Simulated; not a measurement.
Geometry optimisation, DFT PBE, scalar-relativistic, plane waves, PAW.

input.yaml

```yaml
crystal:
  lattice:
    - [7.74, 0.0, 0.0]
    - [-3.87, 6.703037, 0.0]
    - [0.0, 0.0, 13.9]
  atoms:
    - { symbol: Sn, position: [0.0, 0.0, 0.176259] }
    - { symbol: Se, position: [0.3333333, 0.1666667, 0.2805755] }
    - { symbol: Se, position: [0.1666667, 0.3333333, 0.0719424] }
    - { symbol: Sn, position: [0.0, 0.5, 0.176259] }
    - { symbol: Se, position: [0.3333333, 0.6666667, 0.2805755] }
    - { symbol: Se, position: [0.1666667, 0.8333333, 0.0719424] }
    - { symbol: Sn, position: [0.5, 0.0, 0.176259] }
    - { symbol: Se, position: [0.8333333, 0.1666667, 0.2805755] }
    - { symbol: Se, position: [0.6666667, 0.3333333, 0.0719424] }
    - { symbol: Sn, position: [0.5, 0.5, 0.176259] }
    - { symbol: Se, position: [0.8333333, 0.6666667, 0.2805755] }
    - { symbol: Se, position: [0.6666667, 0.8333333, 0.0719424] }
    - { symbol: H, position: [0.8379038, 0.171578, 0.4374101] }
    - { symbol: H, position: [0.723127, 0.1307831, 0.4374101] }
basis:
  ecutwfc: 420.0
kpoints:
  mp_grid: { grid: [2, 2, 1] }
hamiltonian:
  xc: pbe
scf:
  occupations: { method: fermi_dirac, width: 0.05 }
  lower_state_search: "off"
relax:
  f_tol: 0.03
  max_steps: 60
  adjacent_minimum: "off"
```

Command:

```bash
$ dft run input.yaml --threads 2 --pin off --max-ram 5120MiB --backend cpu --events-out ev --progress --plain --runs-dir out
```

Question: Where does it end, and by what steps?

Answer: The forces met the threshold. The force dipped under the threshold on the way, but the program's further checks kept it going. Limits of this set-up: slab without dipole correction, no dispersion correction for a molecule that may bind weakly. After 23 steps the energy has fallen by 1.597 eV; H14 moved furthest, 1.81 Å.

```json
{"step": "0", "energy less start (eV)": "0.0000", "largest force component (eV/Å)": "1.382", "accepted": "yes"}
{"step": "1", "energy less start (eV)": "-1.0997", "largest force component (eV/Å)": "0.585", "accepted": "yes"}
{"step": "2", "energy less start (eV)": "-1.3142", "largest force component (eV/Å)": "0.356", "accepted": "yes"}
{"step": "3", "energy less start (eV)": "-1.4465", "largest force component (eV/Å)": "0.213", "accepted": "yes"}
{"step": "4", "energy less start (eV)": "-1.5208", "largest force component (eV/Å)": "0.129", "accepted": "yes"}
{"step": "5", "energy less start (eV)": "-1.5615", "largest force component (eV/Å)": "0.072", "accepted": "yes"}
{"step": "6", "energy less start (eV)": "-1.5812", "largest force component (eV/Å)": "0.036", "accepted": "yes"}
{"step": "7", "energy less start (eV)": "-1.5901", "largest force component (eV/Å)": "0.056", "accepted": "yes"}
{"step": "8", "energy less start (eV)": "-1.5936", "largest force component (eV/Å)": "0.126", "accepted": "yes"}
{"step": "9", "energy less start (eV)": "-1.5943", "largest force component (eV/Å)": "0.117", "accepted": "yes"}
{"step": "10", "energy less start (eV)": "-1.5951", "largest force component (eV/Å)": "0.044", "accepted": "yes"}
{"step": "11", "energy less start (eV)": "-1.5953", "largest force component (eV/Å)": "0.031", "accepted": "yes"}
{"step": "12", "energy less start (eV)": "-1.5957", "largest force component (eV/Å)": "0.016", "accepted": "yes"}
{"step": "13", "energy less start (eV)": "-1.5959", "largest force component (eV/Å)": "0.084", "accepted": "yes"}
{"step": "14", "energy less start (eV)": "-1.5962", "largest force component (eV/Å)": "0.071", "accepted": "yes"}
{"step": "15", "energy less start (eV)": "-1.5967", "largest force component (eV/Å)": "0.004", "accepted": "yes"}
{"step": "16", "energy less start (eV)": "-1.5967", "largest force component (eV/Å)": "0.004", "accepted": "yes"}
{"step": "17", "energy less start (eV)": "-1.5969", "largest force component (eV/Å)": "0.032", "accepted": "yes"}
{"step": "18", "energy less start (eV)": "-1.5968", "largest force component (eV/Å)": "0.120", "accepted": "no"}
{"step": "19", "energy less start (eV)": "-1.5970", "largest force component (eV/Å)": "0.012", "accepted": "yes"}
{"step": "20", "energy less start (eV)": "-1.5956", "largest force component (eV/Å)": "0.280", "accepted": "no"}
{"step": "21", "energy less start (eV)": "-1.5972", "largest force component (eV/Å)": "0.033", "accepted": "yes"}
{"step": "22", "energy less start (eV)": "-1.5972", "largest force component (eV/Å)": "0.096", "accepted": "no"}
{"step": "23", "energy less start (eV)": "-1.5974", "largest force component (eV/Å)": "0.020", "accepted": "yes"}
```

```xyz
14
Lattice="7.7400 0.0000 0.0000 -3.8700 6.7030 0.0000 0.0000 0.0000 13.9000" Properties=species:S:1:pos:R:3
Sn 0.114 0.032 2.211
Se 2.048 1.149 3.802
Se 0.113 2.266 0.621
Sn -1.822 3.384 2.211
Se 0.113 4.501 3.802
Se -1.822 5.618 0.620
Sn 3.982 0.032 2.212
Se 5.918 1.149 3.801
Se 3.983 2.266 0.622
Sn 2.048 3.384 2.212
Se 3.983 4.501 3.802
Se 2.048 5.618 0.622
H 5.006 0.892 7.221
H 4.550 0.750 7.801
```

Whether the end is a true minimum wasn't checked by a vibrational analysis.

Run time: 2.8 min on 2 threads of Arm Neoverse V1, on a shared host, peak memory 1.2 GiB.
